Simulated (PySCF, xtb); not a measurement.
C₂H₄FNOSi, SMILES O=C=N[SiH2]CF. The values are those of a single conformer.

Harmonic wavenumbers (cm⁻¹) from GFN2-xTB (xtb) at its own minimum, in rising order: 29, 50, 100, 167, 272, 496, 500, 504, 580, 635, 668, 722, 743, 792, 1027, 1203, 1278, 1443, 1522, 2298, 2308, 2504, 2952, 2962.

Problem. What does B3LYP-D3(BJ)/def2-SVP (PySCF) give at its own minimum? (An estimate is asked for; the answer gives what the named calculation found.)

Solution. 36, 66, 114, 187, 293, 561, 583, 614, 616, 684, 735, 804, 918, 956, 1066, 1240, 1313, 1451, 1529, 2234, 2253, 2456, 3012, 3069. Paired by order, the mean absolute difference is 57 cm⁻¹ and the zero-point energies are 36.8 and 38.3 kcal/mol.
